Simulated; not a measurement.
trans-Fe(MeOH)2(hfac)2 (C₁₂H₁₀F₁₂FeO₆). The state is a quintet with charge 0. Geometry PBE-D4/def2-SVP, basis def2-SVP.

```tsv
run	HOMO (eV)	LUMO (eV)
A	-4.80	-3.53
B	-4.40	-3.44
C	-5.78	-2.88
D	-6.23	-2.86
E	-6.09	-2.78
F	-4.58	-3.58
```

B3LYP takes the VWN-RPA correlation. Single mean-field runs in def2-SVP are fitted with def2-universal-jkfit.

HOMO and LUMO are taken over both spins.

The runs used B3LYP, BLYP, PBE, PBE0, r2SCAN, r2SCAN0. Estimate which is which.

A r2SCAN (0 % exact exchange); B BLYP (0 % exact exchange); C B3LYP (20 % exact exchange); D r2SCAN0 (25 % exact exchange); E PBE0 (25 % exact exchange); F PBE (0 % exact exchange). Exact exchange lowers occupied and raises empty levels; among semilocal functionals meta-GGAs tend to open the gap a little, and such runs are hard to tell apart. The gap grows from 0.96 eV (BLYP) to 3.36 eV (r2SCAN0). At r2SCAN-D4/def2-SVP the charge 0 quintet is spin-contaminated (final ⟨S²⟩ up to 6.13, 6.00 for a pure state).

Time and hardware: 6 timed runs behind this (inputs of 41 atoms) needed 15 to 26 s of wall time each (median 22 s), on one NVIDIA H100 GPU, with 2 threads of AMD EPYC 7R13. The hosts and some GPUs were shared, and the program was a development build.
